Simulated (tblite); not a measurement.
C₃H₅F₂OS₂Si (doublet state).
Numbering: `[F:1][CH:2]([F:3])[O:4][C@@H:5]1[CH2:6][S:7][SiH:8][S:9]1` (hydrogens: H10 on C2; H11 on C5; H12, H13 on C6; H14 on Si8)

Geometry (GFN2-xTB, Å), atoms numbered from 1 in this order:
```xyz
14
C3H5F2OS2Si angstrom
F     -2.9562    1.7440    0.5095
C     -1.9867    1.0812   -0.1219
F     -2.5981    0.1815   -0.9338
O     -1.2255    0.4577    0.8118
C     -0.0752   -0.1768    0.3186
C      0.5341   -0.9471    1.4744
S      2.0322   -1.8203    0.9550
Si     2.9029   -0.0722    0.0266
S      1.0989    1.0706   -0.3597
H     -1.4267    1.7832   -0.7673
H     -0.3280   -0.8503   -0.5114
H      0.7661   -0.2676    2.2951
H     -0.1755   -1.6978    1.8207
H      3.4371   -0.4866   -1.2600
```

Computed with GFN2-xTB (tblite): harmonic, unscaled wavenumbers at the GFN2-xTB geometry, gas phase. Errors from tens to a few hundred cm⁻¹ against measured bands are possible. Modes of hydrogen on silicon can be 10 to 20 % off. One conformer, not necessarily the lowest. Open shells enter through the occupations alone, without spin polarisation, and single modes of such species can be off by tens of per cent.

Harmonic wavenumbers (cm⁻¹): 37.7, 52.2, 74.2, 117.0, 165.0, 222.8, 292.3, 341.3, 379.4, 468.7, 477.5, 499.6, 516.7, 521.2, 543.4, 632.0, 650.7, 773.7, 893.4, 984.9, 1046.1, 1060.0, 1084.8, 1117.3, 1131.3, 1205.9, 1240.2, 1271.7, 1278.3, 1306.5, 1433.1, 2323.8, 2869.5, 2891.5, 2986.8, 3007.0.

A = 2207, B = 540.0, C = 479.4 MHz; mass 186.952 u (most abundant isotopes); point group C1, symmetry number 1; spin multiplicity 2.

**Question.** What is the zero-point energy?

**Answer.** ½Σν̃ = 17949 cm⁻¹ = 51.32 kcal/mol.

**Question.** What is S at 200 K and 1 bar for an ideal gas of classical rigid rotors and harmonic oscillators?

**Answer.** Translation 39.63, rotation 29.52, vibration 21.05, spin (R ln 2) 1.38: S = 91.6 cal/(mol K).

**Question.** And Cp and H(200 K) − H(0)?

**Answer.** Cp = 28.88 cal/(mol K), of which vibrations give 20.93 (their classical limit is 36 R = 71.5); H(200 K) − H(0) = 3.77 kcal/mol without the zero-point energy, 2.18 from vibrations.

**Question.** What must be added to the electronic energy to get the Gibbs energy at 200 K and 1 bar?

**Answer.** ZPE + [H(200 K) − H(0)] − T·S = 51.32 + 3.77 − 18.31 = 36.78 kcal/mol.

**Question.** How do the functions run with temperature in this model?

**Answer.** 
| T (K) | S (cal/(mol K)) | Cp (cal/(mol K)) | H − H(0) (kcal/mol) | G − H(0) (kcal/mol) | ln q(vib) |
| --- | --- | --- | --- | --- | --- |
| 100 | 75.4 | 19.0 | 1.37 | -6.16 | 2.31 |
| 300 | 105.0 | 37.8 | 7.11 | -24.39 | 7.81 |
| 500 | 127.7 | 51.0 | 16.09 | -47.74 | 12.89 |
| 800 | 154.3 | 61.9 | 33.21 | -90.22 | 19.71 |
| 1000 | 168.6 | 66.1 | 46.04 | -122.54 | 23.74 |

q(vib) and H(0) count from the zero-point level.

**Question.** Blend soft modes into free rotors: weight 1/[1 + (100 cm⁻¹/ν̃)⁴] for the oscillator and the rest for a rotor with moment μB/(μ + B), μ = h/(8π²ν), B = 10⁻⁴⁴ kg m². What vibrational entropy results?

**Answer.** 18.78 cal/(mol K) in place of 21.05, which changes −T·S at 200 K by +0.45 kcal/mol.

Hindered rotation and anharmonicity are outside this model. Other conformers, if any are populated, would add a mixing term that is left out. The structure is chiral; the term R ln 2 for an equal mix with its mirror image is left out.

The GFN2-xTB harmonic vibrations run behind this (14 atoms in its input) took 0.65 s of wall time on one thread of Arm Neoverse V1. The host was shared, so the time is rough.
